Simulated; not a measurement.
Values are calculated unless marked as measured or tabulated.
P V, 11 electrons, occupied as [Ne] 3s1 (the NIST ground configuration).

Level of theory: scalar-relativistic Kohn-Sham, PBE, spin-polarised, spherical densities, point nucleus; open shells are filled with parallel spins first (a radial shooting solver on a logarithmic mesh with Libxc functionals).

Energy parts (hartree):
part                      energy
total                 -337.85906
kinetic                339.02566
electron-nucleus      -782.96393
Hartree                127.72345
exchange-correlation   -21.64423

Orbitals (lengths in bohr, moments of r in powers of bohr; r(90%) holds 90 % of the orbital's charge):
orbital  occ.  eigenvalue (hartree)  r(90%)   <1/r>    <r^2>
1s up       1             -78.74578   0.185   14.65  0.01444
1s down     1             -78.73726   0.185   14.65  0.01444
2s up       1              -8.46139   0.812   2.833   0.3188
2s down     1              -8.44628   0.811   2.835   0.3179
2p up       3              -6.64925   0.804   2.725   0.2904
2p down     3              -6.63456   0.802   2.728   0.2888
3s up       1              -2.18831    2.34  0.8699    2.889

The highest occupied level is 3s up at -59.547 eV. Summed over all electrons, <r^2> = 5.293 bohr^2, which gives a Langevin (diamagnetic) susceptibility term of -4.19 x 10^-6 cm^3/mol. Spin moment in Bohr magnetons: 1. The density falls to 0.001 e/bohr^3 at r = 2.75 bohr. For comparison, the ionisation energy in NIST's Atomic Spectra Database is 65.025 eV (measured). In exact Kohn-Sham theory the highest level is minus the ionisation energy, but local and semilocal functionals leave it too shallow, through self-interaction and a potential that decays too fast; potentials with the right tail come closer.

Run time: the run behind this took 0.09 s (wall time) on one thread (processor not recorded).
